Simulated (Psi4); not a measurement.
IIn (SMILES [In][I]), singlet, geometry from GFN2-xTB (such geometries of metal compounds can be far from the true shape) (core potentials on I, In).

The Psi4 input:
```
memory 2 GB

molecule {
0 1
  In   -0.00000000   -0.00000000   -1.44929646
  I     0.00000000    0.00000000    1.33991559
}

set basis def2-svp

energy('tpssh')
print_variables()
```

Q: What number of basis functions does TPSSH/def2-SVP (Psi4 1.11) give?

A: 52

Q: What is the computed dipole moment (TPSSH/def2-SVP)?

A: 3.53 D

Q: Predict the nuclear repulsion energy from TPSSH/def2-SVP.

A: 99.6045 Eh

Q: Estimate the total energy that TPSSH/def2-SVP returns for this input.

A: -487.7519 Eh
